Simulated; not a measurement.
Pa II, 90 electrons, occupied as [Rn] 5f2 7s2.

Method: scalar-relativistic Kohn-Sham, LDA (Slater exchange, VWN5 correlation), spin-polarised, spherical densities, point nucleus; open shells are filled with parallel spins first (spin-orbit coupling, left out, can overturn this in heavy ions); hard spherical wall at 2 bohr; computed with a radial shooting solver on a logarithmic mesh with Libxc functionals.

Energy parts (eV):
| part | energy |
|---|---|
| total | -739086.46 |
| kinetic | 870277.30 |
| electron-nucleus | -1879663.77 |
| Hartree | 282672.67 |
| exchange-correlation | -12372.67 |

Orbitals (lengths in bohr, moments of r in powers of bohr; <r^-3> diverges for s and p1/2):
orbital,occ.,eigenvalue (eV),<r^2>,<r^4>,<1/r>,<r^-3>
1s down,1,-112878.1,0.0002697,2.072e-07,120.6,-
1s up,1,-112878.1,0.0002697,2.072e-07,120.6,-
2s up,1,-20947.22,0.004038,0.00002856,28.39,-
2s down,1,-20947.21,0.004038,0.00002856,28.39,-
2p up,3,-17448.45,0.003593,0.00002577,23.81,45340
2p down,3,-17448.44,0.003593,0.00002577,23.81,45340
3s up,1,-5205.195,0.02588,0.001010,10.46,-
3s down,1,-5204.957,0.02588,0.001010,10.46,-
3p up,3,-4231.983,0.02766,0.001197,9.175,10940
3p down,3,-4231.738,0.02766,0.001197,9.175,10940
3d up,5,-3374.540,0.02302,0.0009232,8.526,1228
3d down,5,-3374.345,0.02301,0.0009231,8.526,1228
4s up,1,-1256.073,0.1202,0.02070,4.557,-
4s down,1,-1255.888,0.1202,0.02070,4.557,-
4p up,3,-938.6945,0.1403,0.02878,4.013,2850
4p down,3,-938.5260,0.1403,0.02877,4.012,2850
4d up,5,-614.9886,0.1539,0.03664,3.621,289.9
4d down,5,-614.8072,0.1539,0.03662,3.621,289.9
4f up,7,-269.5567,0.1567,0.04463,3.269,63.98
4f down,7,-269.2999,0.1566,0.04453,3.269,63.98
5s up,1,-225.1417,0.5368,0.4073,2.012,-
5s down,1,-224.3226,0.5357,0.4056,2.015,-
5p up,3,-130.6708,0.6947,0.6866,1.717,626.3
5p down,3,-129.6272,0.6932,0.6839,1.720,628.9
5d up,5,-31.1049,0.9541,1.272,1.410,50.05
5d down,5,-29.8649,0.9526,1.269,1.412,50.27
6s up,1,21.7622,1.646,3.331,1.089,-
6s down,1,22.9452,1.648,3.338,1.087,-
6p up,3,62.7799,1.734,3.751,1.090,307.5
5f up,2,63.7859,1.343,2.341,1.108,7.595
6p down,3,63.8363,1.737,3.758,1.089,306.3
5f down,0,65.1115,1.344,2.343,1.108,7.604
6d up,0,122.0048,1.719,3.905,1.157,44.07
6d down,0,122.9341,1.721,3.912,1.156,44.00
6f up,0,202.5266,1.556,3.569,1.256,13.78
6f down,0,203.4087,1.556,3.570,1.257,13.81
7s up,1,231.1477,1.705,4.067,1.270,-
7s down,1,232.0862,1.704,4.066,1.270,-
7p up,0,286.7214,1.669,3.982,1.292,507.0
7p down,0,287.6560,1.668,3.981,1.292,507.0

The highest occupied level is 7s down at 232.09 eV. The configuration is held as typed, so some empty levels lie below it. The density falls to 0.001 e/bohr^3 at r = 1.98 bohr. Summed over all electrons, <r^2> = 39.86 bohr^2, which gives a Langevin (diamagnetic) susceptibility term of -31.6 x 10^-6 cm^3/mol. Spin moment in Bohr magnetons: 2.

The run behind this needed 0.34 s on one thread (processor not recorded).
